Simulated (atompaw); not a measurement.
## Ba: PAW (atompaw) pseudisation with PBE, scalar-relativistic reference atom.

| Item | Value |
| --- | --- |
| Element | Ba |
| Generator | atompaw 4.2.0.5 |
| Type | PAW |
| Functional | PBE |
| Relativity | scalar-relativistic |
| Frozen core | [Xe] |
| Valence charge | 2 |
| Reference configuration | 5d0 6s2 6p0 |
| Partial waves | 6s (bound); 6s channel at 4 Ry; 6p (bound, empty); 6p channel at 0.4 Ry; 5d (bound, empty); 5d channel at 0.45 Ry |
| Local potential | bessel scheme, radius 2.80 bohr |
| Core correction | smooth core density matched at 2.75 bohr |
| Augmentation charge | sinc compensation charge, radius 2.50 bohr; PAW radius 3.00 bohr; waves and projectors: bloechl |

Task: Is a potential produced?

Result: No. atompaw 4.2.0.5 stopped with "atompaw: terminating projector 1000": the iteration for the Blöchl projector did not settle.

Cost: the atompaw run behind this lasted 6.9 s of wall time on one thread (processor not recorded).
